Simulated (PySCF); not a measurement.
F$_{3}$OTa, triplet, at a GFN2-xTB geometry (such geometries of metal compounds can be far from the true shape) (the multiplicity is a formal guess) (core potentials on Ta), with bond 4-1 at 1.5 times its length.

Here is a job for PySCF.
```python
from pyscf import gto, scf

mol = gto.M(
    atom='''
Ta   -0.01066251    0.04207787   -0.01079469
O     1.56869310    0.76107597   -0.45743268
F     1.16433961   -1.36758425    0.39255051
F    -2.09577507   -1.75135288    0.11106525
F    -1.07151112    1.50331666    0.03116803
''',
    basis='def2-svp',
    ecp={'Ta': 'def2-svp'},
    spin=2,
    verbose=4,
)

mf = scf.UHF(mol)
mf.kernel()
mo_i, mo_e, stable_i, stable_e = mf.stability(internal=True, external=True, return_status=True, nroots=6, tol=1e-6)
print('internally stable:', stable_i, ' externally stable:', stable_e)
if not stable_i:
    umf = mf.copy()
    umf.scf_summary = {}
    umf.kernel(umf.make_rdm1(mo_i, mf.mo_occ))
```

Predict the <S^2> from HF/def2-SVP run with PySCF.

2.009

What dipole moment does HF/def2-SVP give?

6.57 D

What nuclear repulsion energy does HF/def2-SVP give?

196.2762 Eh

Predict the number of basis functions from HF/def2-SVP.

88

Give the HOMO energy at the level HF/def2-SVP.

-12.17 eV

Give the Mulliken (on the basis functions themselves) charges in atom order at the level HF/def2-SVP.

Ta1 1.84, O2 -0.25, F3 -0.47, F4 -0.69, F5 -0.43

These values belong to the state on which the SCF converged, which isn't shown to be the lowest.
